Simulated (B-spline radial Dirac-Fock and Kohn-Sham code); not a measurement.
# Rn²⁴⁺: scattering cross sections and density moments

System: the Rn²⁴⁺ ion, configuration [Kr] 4d10 4f14 5s2.

Calculated with a B-spline atomic structure program, using relativistic Hartree-Fock (Dirac-Fock) wave functions, averaged over the configuration.

```
Sum of ⟨r⟩                          : 17.07 bohr
Sum of ⟨r²⟩                         : 7.147 bohr²
Sum of ⟨1/r⟩                        : 675.95 per bohr
Langevin diamagnetic susceptibility : -5.66 × 10⁻⁶ cm³/mol
Lamb shielding (α²/3)Σ⟨1/r⟩         : 12000 ppm
```

Coherent scattering is the Thomson cross section weighted by f₀², without anomalous dispersion; incoherent scattering is Klein-Nishina weighted by S. The Lamb formula is the non-relativistic shielding expression. Electron correlation is left out. A dash stands where the photon energy is too low for the impulse approximation behind that column.

| hν (keV) | coherent (b) | incoherent (b) | incoherent per electron (b) |
| --- | --- | --- | --- |
| 1 | 2543 | – | – |
| 5 | 2246 | 2.070 | 0.0334 |
| 20 | 831.5 | 11.81 | 0.190 |
| 50 | 242.8 | 20.94 | 0.338 |
| 100 | 79.96 | 23.88 | 0.385 |
| 200 | 23.79 | 22.53 | 0.363 |
| 500 | 4.393 | 17.28 | 0.279 |
| 1000 | 1.155 | 12.90 | 0.208 |

Incoherent scattering overtakes coherent scattering between 200 and 500 keV.
